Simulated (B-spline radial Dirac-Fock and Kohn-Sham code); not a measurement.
Diagram lines of Rf⁷⁵⁺

System: the Rf⁷⁵⁺ ion, configuration [Ar] 3d10 4s1 (predicted ground configuration).

Input file task.json (cfg lists n, l and occupation; rrms is the nuclear radius in fm):

```json
{"items": [{
  "Z": 104,
  "q": 75,
  "cfg": [[1, 0, 2], [2, 0, 2], [2, 1, 6], [3, 0, 2], [3, 1, 6], [3, 2, 10], [4, 0, 1]],
  "A": 267,
  "rrms": 5.9532,
  "do": ["binding"]
}]}
```

Run with: `python xray_run.py task.json out`

These are calculated numbers from a radial B-spline solver; the model is Dirac-Fock ΔSCF + Breit + QED. A line energy is the difference of two single-hole energies; the list is a selection of electric-dipole transitions between resolved j subshells. Correlation and solid-state effects are left out.

```
 line  energy (eV)  wavelength (Å)
  Kβ1     151291.5        0.081951
  Kβ3     149498.9        0.082933
  Kα1     134084.5        0.092467
  Kα2     126939.0        0.097672
  Lγ5      28781.4         0.43078
  Lβ3      25323.0         0.48961
  Lβ1      24971.2         0.49651
  Lβ4      23530.4         0.52691
  Lβ6      21635.8         0.57305
  Lα1      18162.2         0.68265
  Lα2      17825.7         0.69554
M2-N1       6221.4          1.9929
M3-N1       4428.8          2.7995
```
